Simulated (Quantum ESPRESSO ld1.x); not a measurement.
Q: All-electron atom: Cm2+ in [Rn] 5f8. All-electron calculation, Dirac Kohn-Sham, revPBE, spin-unpolarised, spherical densities, point nucleus; open shells are shared between the two j in proportion to 2j + 1. Program: ld1.x of Quantum ESPRESSO 7.5. Some entries of the table are withheld. Estimate them.

| orbital | occ. | eigenvalue (eV) | r(max) (bohr) |
|---|---|---|---|
| 1s1/2 | 2 | -128655 | 0.0075 |
| 2s1/2 | 2 | -24431.7 | 0.045 |
| 2p1/2 | 2 | -23579.2 | 0.033 |
| 2p3/2 | 4 | -18834.7 | 0.042 |
| 3s1/2 | 2 | (1) | 0.128 |
| 3p1/2 | 2 | -5874.41 | 0.119 |
| 3p3/2 | 4 | -4768.78 | 0.137 |
| 3d3/2 | 4 | -4173.66 | 0.106 |
| 3d5/2 | 6 | -3955.20 | 0.110 |
| 4s1/2 | 2 | -1643.45 | 0.286 |
| 4p1/2 | 2 | -1468.09 | 0.281 |
| 4p3/2 | 4 | -1173.67 | 0.317 |
| 4d3/2 | 4 | -899.143 | 0.305 |
| 4d5/2 | 6 | -845.871 | 0.315 |
| 4f5/2 | 6 | -484.408 | (2) |
| 4f7/2 | 8 | -470.026 | (3) |
| 5s1/2 | 2 | (4) | 0.587 |
| 5p1/2 | 2 | -310.869 | 0.602 |
| 5p3/2 | 4 | -237.723 | 0.673 |
| 5d3/2 | 4 | -135.875 | 0.717 |
| 5d5/2 | 6 | -125.000 | 0.741 |
| 6s1/2 | 2 | -66.1500 | (5) |
| 6p1/2 | 2 | -45.8080 | 1.35 |
| 6p3/2 | 4 | -34.3921 | 1.56 |
| 5f5/2 | 3.42857 | -17.3606 | (6) |
| 5f7/2 | 4.57143 | -16.0443 | (7) |

A: 
(1) 3s1/2 eigenvalue (eV): -6259.70
(2) 4f5/2 r(max) (bohr): 0.264
(3) 4f7/2 r(max) (bohr): 0.268
(4) 5s1/2 eigenvalue (eV): -380.976
(5) 6s1/2 r(max) (bohr): 1.24
(6) 5f5/2 r(max) (bohr): 0.919
(7) 5f7/2 r(max) (bohr): 0.934

Run time: the calculation behind this took 2.1 s (wall time) on one thread (processor not recorded).
